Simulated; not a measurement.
A set of 12 reactions (hydrogenolysis), with CCSD(T)/CBS values in kJ/mol:

```csv
reaction,ΔE
`CN(C)[Si](O)(O)Br` + H₂ → `CN(C)[SiH](O)O` + HBr,95.9
`C[S][Zn][F]` + H₂ → `C[S][ZnH]` + H–F,55.8
`C#C[Si](F)(F)Cl` + H₂ → `C#C[SiH](F)Cl` + H–F,128.5
`C[Si](F)(Cl)N=C=O` + H₂ → `C[SiH](F)N=C=O` + HCl,88.5
`N[SiH](O)[SnH3]` + H₂ → `N[SiH2][SnH3]` + H₂O,80.7
`C[SiH2]BN` + H₂ → `B[SiH2]C` + NH₃,129.7
`ClCCI` + H₂ → `CCCl` + HI,-57.0
`S[SiH2]BCCl` + H₂ → `BCCl` + `[SiH3]S`,-13.9
`N[SiH](F)P` + H₂ → `N[SiH2]F` + PH₃,1.8
`B[SiH](Cl)[SnH3]` + H₂ → `Cl[SiH2][SnH3]` + BH₃,-23.4
`O[SiH](Cl)[SiH](Cl)Cl` + H₂ → `O[SiH2][SiH](Cl)Cl` + HCl,88.9
`OP([SiH3])[SiH3]` + H₂ → `[SiH3]P[SiH3]` + H₂O,-63.2
```

Computed with an electronic-structure code on PBE0-D4/def2-TZVP structures; ΔE is electronic, products minus reactants. CCSD(T)/CBS is the MP2 limit (def2-TZVPP, def2-QZVPP) plus CCSD(T) − MP2 in def2-TZVPP, frozen cores. This one scheme is used for every species. Functionals use def2-TZVPP. B3LYP here is the variant with VWN-RPA as its local correlation; programs differ in this. def2 core potentials past Kr. For Br, I, Sn outer-core shells are correlated without core-valence functions, which leaves a few kJ/mol of doubt a bond. Scalar relativity is left out up to krypton. One conformer a species, not always the lowest. Close contacts that the SMILES don't draw, and that count in the energies: Cl···B 2.14 Å in `S[SiH2]BCCl`.

(1) Give the mean, mean absolute and largest difference (level minus CCSD(T)/CBS, kJ/mol) for: r2SCAN-D4, PBE0-D4, B3LYP-D4, ωB97X-V, ωB97M-V, B2PLYP, PBE, r2SCAN, PBE0, B3LYP, HF/def2-TZVPP, SCS-MP2/def2-TZVPP, CCSD/def2-TZVPP, MP2/def2-QZVPP. (Best estimate.)

The largest T1 diagnostic in the set is 0.015, for `C[S][Zn][F]` (customary mark 0.02).

CCSD(T)/CBS is a level of theory with its own doubt, and the functionals carry their triple-zeta basis error, so these figures describe this set and don't rank the functionals.

## Answers

(1) The program gave:
```csv
level,mean,mean absolute,largest
r2SCAN-D4,6.5,7.5,18.1
PBE0-D4,0.3,5.4,14.0
B3LYP-D4,0.2,3.9,11.8
ωB97X-V,-3.1,4.7,-15.7
ωB97M-V,-0.3,4.1,-10.0
B2PLYP,-4.6,6.2,-14.6
PBE,0.7,8.2,28.5
r2SCAN,5.0,6.2,16.4
PBE0,-4.7,6.3,-14.2
B3LYP,-9.0,10.0,-24.2
HF/def2-TZVPP,-27.3,27.3,-94.6
SCS-MP2/def2-TZVPP,-3.8,4.5,-14.3
CCSD/def2-TZVPP,-9.7,9.7,-19.4
MP2/def2-QZVPP,5.4,5.5,8.3
```

Wall-clock times of runs on species here (2 to 15 atoms): PBE0-D4/def2-TZVPP single point (34 runs), 0.05 to 7 s each on 2 to 4 threads, plus one NVIDIA H100 GPU for 4 of the runs; CCSD(T)/def2-QZVPP single point (10 runs), 0.15 to 17 s each on 2 threads, plus one NVIDIA H100 GPU for one of the runs; PBE0-D4/def2-TZVP relaxation (34 runs), 0.15 s to 3 min each on 2 to 4 threads, plus one NVIDIA H100 GPU for 5 of the runs; PBE0-D4/def2-TZVP vibrational analysis (28 runs), 0.15 s to 3.6 min each on 2 to 4 threads, plus one NVIDIA H100 GPU for 2 of the runs. They ran on various AMD EPYC and Arm Neoverse processors (where recorded). Some hosts and some GPUs were shared, so the times are rough. The program was a development build.
